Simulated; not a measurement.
Kinetic energies: the exact non-interacting value of the Kohn-Sham orbitals and orbital-free approximations, in hartree. Species: Al3+ [Ne]; Os3+ [Xe] 4f14 5d5; He [He]; Am83+ [Ne] 3s2. Method: non-relativistic Kohn-Sham, exchange-only LDA, spin-polarised, spherical densities, point nucleus; computed with a radial shooting solver on a logarithmic mesh with Libxc functionals. Every spin shell is full or empty, so the densities are truly spherical. Functionals are evaluated on that one density, not self-consistently.

functional	Al3+	Os3+	He	Am83+
exact	238.495	16276.8	2.72364	18057.4
Thomas-Fermi	220.11	15508	2.4110	16894
von Weizsacker	155.48	5863.9	2.7236	9515.5
TF + vW/9	237.38	16159	2.7136	17951
TF + vW/5	251.20	16681	2.9558	18797
LC94	238.87	16275	2.7054	18079
revAPBEK	240.14	16302	2.7279	18146
Perdew 92	237.42	16161	2.7143	17953
Pearson	234.15	16133	2.5841	17821
LKT	318.64	18913	4.3186	22723
PG1	304.05	18332	4.1088	21807
Ernzerhof	239.36	16195	2.8006	18048

Run times: 4 timed runs behind this took 0.05 to 0.26 s of wall time each, on one thread (processor not recorded).
